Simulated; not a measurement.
`C[NH][In]([NH]C)[NH]C`, charge 0, multiplicity 1.

Question: Give a relaxed structure at PBE0-D4/def2-TZVP (the Gaussian-basis code of the program). (Best estimate.)

Answer: The calculation gave: 
```xyz
19

C     0.0401   -0.6093   -3.0074
N    -0.6214    0.0749   -1.9185
In    0.0000    0.0008    0.0006
N    -1.0643    0.9558    1.4252
C    -2.4285    1.4021    1.2494
N     1.8755   -0.6214    0.4117
C     2.4069   -0.7546    1.7500
H    -0.2620   -1.6588   -3.1398
H    -0.1366   -0.0972   -3.9614
H     1.1225   -0.6039   -2.8508
H    -1.6140    0.1620   -2.0720
H    -0.8656    0.7102    2.3827
H    -2.5808    1.7463    0.2224
H    -3.1910    0.6347    1.4493
H    -2.6510    2.2584    1.8983
H     2.2845   -1.2856   -0.2271
H     2.0093    0.0369    2.3916
H     2.1786   -1.7128    2.2400
H     3.4978   -0.6382    1.7557
```
Point group C3.
This is one stationary point; other conformers may exist.

Wall time of a run on this molecule (19 atoms): PBE0-D4/def2-TZVP relaxation, 21 s. It ran on one NVIDIA H100 GPU, with 2 threads of AMD EPYC 7R13. The host and GPU were shared, so the time is rough. The program was a development build.
